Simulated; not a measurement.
Species: Th7+. Configuration: [Hg] 6p3 (the NIST ground configuration).

All-electron calculation, non-relativistic Kohn-Sham, TPSS, spin-polarised, spherical densities, point nucleus; open shells are filled with parallel spins first (spin-orbit coupling, left out, can overturn this in heavy ions); meta-GGA in the generalised Kohn-Sham scheme; relativity is left out, which matters for an element this heavy. Program: a radial shooting solver on a logarithmic mesh with Libxc functionals.

Energy parts (hartree):
| part | energy |
|---|---|
| total | -24352.8955 |
| kinetic | 24348.0766 |
| electron-nucleus | -57526.3749 |
| Hartree | 9242.0116 |
| exchange-correlation | -416.6089 |

Orbitals (lengths in bohr, moments of r in powers of bohr):
orbital,occ.,eigenvalue (hartree),<r^4>
1s up,1,-3531.364,3.579e-07
1s down,1,-3531.359,3.579e-07
2s up,1,-611.7415,0.00005627
2s down,1,-611.7398,0.00005627
2p up,3,-591.2818,0.00003495
2p down,3,-591.2781,0.00003495
3s up,1,-155.0946,0.001824
3s down,1,-155.0921,0.001824
3p up,3,-145.1719,0.001588
3p down,3,-145.1684,0.001588
3d up,5,-126.7040,0.001020
3d down,5,-126.7004,0.001020
4s up,1,-40.79275,0.03596
4s down,1,-40.78873,0.03594
4p up,3,-36.25083,0.03728
4p down,3,-36.24602,0.03726
4d up,5,-27.82278,0.03952
4d down,5,-27.81714,0.03950
4f up,7,-16.21842,0.04270
4f down,7,-16.21203,0.04266
5s up,1,-11.12619,0.6545
5s down,1,-11.11236,0.6525
5p up,3,-9.40118,0.8004
5p down,3,-9.38680,0.7941
5d up,5,-6.40705,1.332
5d down,5,-6.38612,1.296
6s up,1,-3.92316,11.48
6s down,1,-3.78808,11.53
6p up,3,-3.36724,15.50
6p down,0,-3.23179,16.00

The highest occupied level is 6p up at -91.627 eV. The spin density at the nucleus is -1.690 e/bohr^3 (1s -0.169, 2s 0.096, 3s 0.163, 4s 0.155, 5s 0.643, 6s -2.578). Summed over all electrons, <r^2> = 36.79 bohr^2, which gives a Langevin (diamagnetic) susceptibility term of -29.1 x 10^-6 cm^3/mol. Spin moment in Bohr magnetons: 3. Virial ratio -V/T = 2.00020. For comparison, the ionisation energy in NIST's Atomic Spectra Database is 95 eV (theoretical). In exact Kohn-Sham theory the highest level is minus the ionisation energy, but local and semilocal functionals leave it too shallow, through self-interaction and a potential that decays too fast; potentials with the right tail come closer.

Cost: the run behind this took 0.23 s (wall time) on one thread (processor not recorded).
